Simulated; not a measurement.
Task: Species: Rg. Configuration: [Rn] 5f14 6d10 7s1 (a chosen configuration; the ground configuration is not known). Calculated with a radial shooting solver on a logarithmic mesh with Libxc functionals: Dirac Kohn-Sham, relativistic LDA (MacDonald-Vosko exchange, VWN5 correlation), spin-unpolarised, spherical densities, finite nucleus; Fermi nuclear charge, rms radius 6.05 fm (estimated from 0.836 A^(1/3) + 0.57 fm).

Spin-orbit splittings of the eigenvalues, e(l+1/2) - e(l-1/2), with zeta = 2 splitting/(2l+1) and mean radii in bohr:

shell  occ.  splitting (eV)  zeta (eV)  <r> j=l-1/2  <r> j=l+1/2
2p        6           10090       6729      0.03212      0.04524
3p        6               ?          ?       0.1009       0.1242
3d       10           425.5      170.2       0.1059       0.1123
4p        6           692.8      461.9       0.2294       0.2724
4d       10           113.9      45.58       0.2636       0.2750
4f       14           33.54      9.584       0.2542       0.2595
5p        6           197.7      131.8       0.4712       0.5564
5d       10           28.35      11.34       0.5894       0.6154
5f       14           5.831      1.666       0.7231       0.7409
6p        6           39.54      26.36        1.026        1.268
6d       10           2.736      1.094        1.760        1.942

Estimate the 3p splitting.

Result: 2439 eV (zeta = 1626 eV).

Run time: the calculation behind this took 0.24 s (wall time) on one thread (processor not recorded).
